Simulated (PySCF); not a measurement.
Computed properties of C2H3BF2O, SMILES CC(=O)B(F)F

C₂H₃BF₂O, SMILES CC(=O)B(F)F. Geometry optimised at ωB97X-D3(BJ)/def2-SVP. This is a generated structure with no PubChem entry under its InChIKey; it may be hypothetical. Other conformers were not sampled. All values are computed for the isolated molecule unless a solvent is named; none is compared with measurement here.

**Structure.** The optimised structure has Cs symmetry. All 21 harmonic modes at ωB97X-D3(BJ)/def2-SVP (PySCF) are real, so it is a minimum. With heavy atoms numbered as in [CH3:1][C:2](=[O:3])[B:4]([F:5])[F:6], the shortest bond between them is C2–O3 at 1.214 Å and the longest C2–B4 at 1.617 Å.

**Vibrations.** The strongest infrared lines (harmonic, unscaled, degenerate partners summed) lie at 1480 cm⁻¹ (243 km/mol, B 72 %, F 22 %), 1148 cm⁻¹ (134 km/mol, C 45 %, H 25 %, B 14 %, F 14 %), 1402 cm⁻¹ (126 km/mol, C 37 %, H 29 %, B 27 %). The softest mode is at 34 cm⁻¹ and the zero-point energy is 35.6 kcal/mol.

**Electronic structure.** ωB97X/def2-TZVP (PySCF) places the frontier levels at -10.03 and 0.02 eV, a gap of 10.05 eV, and gives a dipole moment of 2.52 D and a mean polarisability of 38.6 bohr³. PBE/def2-TZVP (PySCF) at the same geometry gives -5.91 and -3.38 eV, so its gap is 7.52 eV narrower. An orbital gap is neither the optical nor the fundamental gap.

**Excitations.** TDDFT-B3LYP/def2-SVPD (PySCF) has S1 at 3.03 eV (409 nm, f = 0.000, dark); the most intense of the 10 singlets computed lies at 7.60 eV (f = 0.10). T1 (TDA) is at 2.35 eV. TDDFT-PBE/def2-SVPD (PySCF) puts S1 at 2.77 eV.

**NMR.** GIAO shifts at PBE0/pcSseg-1 (PySCF) (non-relativistic, atoms alike by connectivity averaged): ¹³C from 41.4 to 228.1 ppm against TMS; ¹H at 2.8 ppm against TMS; ¹⁹F at -92.3 ppm against CFCl3; ¹¹B at -1.9 ppm against BF3.
